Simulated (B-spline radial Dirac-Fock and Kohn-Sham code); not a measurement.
Model: relaxed Dirac-Fock hole states (ΔSCF) with Breit and QED corrections and a finite nucleus. Program: a radial B-spline solver. Correlation energy is missing from these numbers.

Question: Identify the element and charge state from the binding energies below (tabulated ground configuration; the least bound level is included).

```csv
level,binding energy (eV)
K,132920.7
L1,26611.3
L3,20779.1
N1,2995.9
N3,2482.9
N5,2130.2
"N6,7",1741.8
```

Answer: Bk³⁸⁺: Z = 97 with 59 electrons, [Kr] 4d10 4f13. The hydrogen-like estimate √(E/Ry) = 98.8 for the K level lies 1.8 above Z (screening lowers it, relativity raises it); the outermost level, at 1741.8 eV, fixes the charge.

Question: An atom or ion in its tabulated ground configuration has these computed binding energies (the last is its least bound level). Which is it?

```csv
level,binding energy (eV)
1s,22682.2
2s,4595.3
2p1/2,4356.3
2p3/2,4235.7
3s,1770.3
3p,1684.1
```

Answer: Tc³⁰⁺: Z = 43 with 13 electrons, [Ne] 3s2 3p1. The hydrogen-like estimate √(E/Ry) = 40.8 for the K level lies 2.2 below Z (screening lowers it, relativity raises it); the outermost level, at 1684.1 eV, fixes the charge.

Question: An atom or ion in its tabulated ground configuration has these computed binding energies (the last is its least bound level). Which is it?

```csv
level,binding energy (eV)
1s,136713.7
2s,27777.9
2p1/2,26870.0
3p3/2,6837.1
4p3/2,2866.3
4d5/2,2501.8
4f,2123.1
```

Answer: Cf⁴³⁺: Z = 98 with 55 electrons, [Kr] 4d10 4f9. The hydrogen-like estimate √(E/Ry) = 100.2 for the K level lies 2.2 above Z (screening lowers it, relativity raises it); the outermost level, at 2123.1 eV, fixes the charge.

Question: Identify the element and charge state from the binding energies below (tabulated ground configuration; the least bound level is included).

```csv
level,binding energy (eV)
K,57037.3
L3,9477.7
M1,3476.3
M4,2740.0
M5,2700.0
N1,1581.9
"N2,3",1461.2
```

Answer: Ho³⁴⁺: Z = 67 with 33 electrons, [Ar] 3d10 4s2 4p3. The hydrogen-like estimate √(E/Ry) = 64.7 for the K level lies 2.3 below Z (screening lowers it, relativity raises it); the outermost level, at 1461.2 eV, fixes the charge.
